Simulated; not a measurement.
Reactions of CH$_{7}$FN$_{2}$Si (`CN[SiH](N)F`).

Program: an electronic-structure code. Geometries: PBE0-D4/def2-TZVP. ΔE: electronic, gas phase. CBS: MP2 limit from def2 TZ/QZ plus the TZ coupled-cluster correction, frozen cores. This one scheme is used for every species. Functionals use def2-TZVPP. Elements past krypton have def2 core potentials. For Sb, Sn outer-core shells are correlated without core-valence functions, which leaves a few kJ/mol of doubt a bond. Each species was taken in one conformer, which may not be the lowest.

| reaction | PBE-D4 (kcal/mol) |
| --- | --- |
| `CN[SiH](N)F` + `N[SiH](N)O` → `N[Si@H](O)N[Si@@H](N)F` + CH₃NH₂ | -4.0 |
| `CN[SiH](N)F` + `[OH][SbH2]` → `N[SiH](F)[O][SbH2]` + CH₃NH₂ | -12.7 |
| `CN[SiH](N)F` + `[SH][SbH2]` → `C[S][SbH2]` + `N[SiH](N)F` | -5.9 |
| `CN[SiH](N)F` + CH₃OH → `CN[SiH](F)OC` + NH₃ | -9.5 |
| `CN[SiH](N)F` + H–F → `N[SiH](F)F` + CH₃NH₂ | -18.3 |
| `CN[SiH](N)F` + `C[O][Sn]([CH3])([F])[SH]` → `C[O][Sn]([CH3])([F])[S]C` + `N[SiH](N)F` | -5.2 |

(1) Give the CCSD(T)/CBS values in the same order. (Best estimate.)

Largest T1 diagnostic: 0.014, for `[OH][SbH2]`.

Answers

(1) Computed: -3.1, -14.3, -6.3, -10.5, -19.0, -5.9 kcal/mol.

Wall times of runs on species here: PBE0-D4/def2-TZVP vibrational analysis (14 runs), 1.2 s to 4.2 min each. They ran on 2 to 4 threads of various AMD EPYC, Arm Neoverse and Intel Xeon processors (where recorded), plus one NVIDIA H100 GPU for 2 of the runs. Some shared hosts and GPUs; development build.
